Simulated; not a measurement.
`B[SiH](F)S` + NH₃ → `B[SiH](N)F` + H₂S at 298.15 K and 1 bar (ligand exchange at the Si–S bond).

Program: an electronic-structure code. Geometries: PBE0-D4/def2-TZVP. ΔE: electronic, gas phase. CBS: MP2 limit from def2 TZ/QZ plus the TZ coupled-cluster correction, frozen cores. This one scheme is used for every species. One conformer a species, not always the lowest. Close contacts that the SMILES don't draw, and that count in the energies: S···B 2.08 Å in `B[SiH](F)S`.

```csv
species,CCSD(T)/CBS energy (Eh),H − E (kJ/mol),S (J/(mol·K))
`B[SiH](F)S`,-813.90318,130.7,316.3
NH₃,-56.50880,100.5,192.4
`B[SiH](N)F`,-471.43743,172.0,322.7
H₂S,-398.97279,49.9,205.7
```

H − E and S are ideal-gas, rigid-rotor, harmonic terms from PBE0-D4/def2-TZVP, for one conformer and one mirror image of each species. 1 Eh = 2625.50 kJ/mol, R = 8.31446 J/(mol·K).

Problem. By hand: ΔE, ΔH, ΔS and ΔG.

Solution. ΔE = (-471.43743) + (-398.97279) − (-813.90318) − (-56.50880) = 0.00176 Eh = 4.6 kJ/mol. Δ(H − E) = 172.0 + 49.9 − 130.7 − 100.5 = -9.3, so ΔH = -4.7 kJ/mol. ΔS = 322.7 + 205.7 − 316.3 − 192.4 = 19.7 J/(mol·K). ΔG = -4.7 − 298.15 × (19.7)/1000 = -10.6 kJ/mol.

Problem. By hand: the equilibrium constant, and the temperature at which ΔG would vanish if ΔH and ΔS stayed fixed.

Solution. log₁₀ K = −ΔG/(RT ln 10) = 1.9. ΔH and −TΔS have one sign here, so there is no such temperature.

TΔS isn't small against ΔH here. A doubt of 5 kJ/mol in ΔE shifts log₁₀ K by 0.9 here. Other conformers and mirror images would add mixing entropy, several J/(mol·K) or more a flexible species. These are equilibria of isolated gas molecules and say nothing of rates. Largest T1 diagnostic: 0.013 (customary marks: 0.02 for closed shells, 0.045 for open ones).

Wall-clock times of runs on species here (3 to 9 atoms): PBE0-D4/def2-TZVP relaxation (4 runs), 0.6 to 39 s each; PBE0-D4/def2-TZVP vibrational analysis (4 runs), 2.9 to 91 s each. They ran on 2 threads of various AMD EPYC and Intel Xeon processors (where recorded). Some hosts were shared with other jobs. The program was a development build.
